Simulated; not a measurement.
All-electron atom: Os3+ in [Xe] 4f14 5d5.

Method: scalar-relativistic Kohn-Sham, exchange-only PBE, spin-polarised, spherical densities, finite nucleus; open shells are filled with parallel spins first (spin-orbit coupling, left out, can overturn this in heavy ions); Fermi nuclear charge, rms radius 5.4126 fm; computed with a radial shooting solver on a logarithmic mesh with Libxc functionals.

Energy parts (hartree):
part                   energy
total             -17244.4286
kinetic            19109.9093
electron-nucleus  -42657.8140
Hartree             6636.4078
exchange            -332.9316

Orbitals (lengths in bohr, moments of r in powers of bohr):
| orbital | occ. | eigenvalue (hartree) | <1/r> |
|---|---|---|---|
| 1s down | 1 | -2714.935 | 90.42 |
| 1s up | 1 | -2714.934 | 90.42 |
| 2s up | 1 | -473.7652 | 21.17 |
| 2s down | 1 | -473.7537 | 21.17 |
| 2p up | 3 | -412.7905 | 19.05 |
| 2p down | 3 | -412.7814 | 19.05 |
| 3s up | 1 | -111.0722 | 7.845 |
| 3s down | 1 | -111.0687 | 7.845 |
| 3p up | 3 | -93.16087 | 7.211 |
| 3p down | 3 | -93.15682 | 7.211 |
| 3d up | 5 | -73.12160 | 6.804 |
| 3d down | 5 | -73.11381 | 6.804 |
| 4s up | 1 | -24.28472 | 3.346 |
| 4s down | 1 | -24.27400 | 3.345 |
| 4p up | 3 | -18.40753 | 3.033 |
| 4p down | 3 | -18.39752 | 3.032 |
| 4d up | 5 | -11.10412 | 2.706 |
| 4d down | 5 | -11.09211 | 2.707 |
| 5s up | 1 | -4.48006 | 1.331 |
| 5s down | 1 | -4.37456 | 1.348 |
| 4f up | 7 | -2.99255 | 2.236 |
| 5p up | 3 | -2.99040 | 1.128 |
| 4f down | 7 | -2.97017 | 2.247 |
| 5p down | 3 | -2.85403 | 1.145 |
| 5d up | 5 | -1.30632 | 0.7975 |
| 5d down | 0 | -1.14423 | 0.7953 |

The highest occupied level is 5d up at -35.547 eV. Spin moment in Bohr magnetons: 5. The density falls to 0.001 e/bohr^3 at r = 3.41 bohr. The spin density at the nucleus is -32.16 e/bohr^3 (1s -0.17, 2s -2.54, 3s 0.20, 4s 2.75, 5s -32.40).

Cost: the calculation behind this took 0.36 s on one thread (processor not recorded).
